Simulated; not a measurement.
All-electron atom: neutral darmstadtium in [Rn] 5f14 6d9 7s1 (a chosen configuration; the ground configuration is not known). All-electron calculation, scalar-relativistic Kohn-Sham, r2SCAN, spin-unpolarised, spherical densities, finite nucleus; meta-GGA in the generalised Kohn-Sham scheme; Fermi nuclear charge, rms radius 6.05 fm (estimated from 0.836 A^(1/3) + 0.57 fm). Program: a radial shooting solver on a logarithmic mesh with Libxc functionals.

Local quantities along the radius. ELF = 1/(1 + alpha^2) is the electron localisation function; alpha = (tau - tau_W)/tau_unif compares the Pauli kinetic energy density with that of the uniform gas. tau is taken from the large components.

```
   r/bohr * ELF (the largest magnitude, 1, reaches the edge; | marks zero)
0.0004582 |                                                      *
 0.000626 |                                                      *
0.0008552 |                                                      *
 0.001168 |                                                      *
 0.001596 |                                                      *
  0.00218 |                                                      *
 0.002979 |                                                      *
  0.00407 |                                                     *
  0.00556 |                                                    *
 0.007595 |                                            *
  0.01038 |                           *
  0.01429 |                 *
  0.01952 |                          *
  0.02667 |                                       *
  0.03644 |                                      *
  0.04978 |                      *
    0.068 |                       *
   0.0929 |                                     *
   0.1269 |                          *
   0.1734 |                     *
   0.2369 |                                      *
   0.3236 |                       *
   0.4421 |                       *
    0.604 |                                  *
   0.8251 |                        *
    1.127 |                           *
     1.54 |                            *
    2.104 |                      *
    2.874 |               *
    3.927 |     *
    5.364 |*
    7.329 *
```

On this mesh the ELF has minima near r = 0.014, 0.058, 0.15, 0.38, 0.97 bohr, which separate the shells, and maxima near 0.031 (0.75), 0.093 (0.69), 0.24 (0.70), 0.60 (0.64), 1.3 (0.54).

Cost: the calculation behind this needed 0.22 s of wall time on one thread of Arm Neoverse N1. The host was shared with other jobs, which can slow a run.
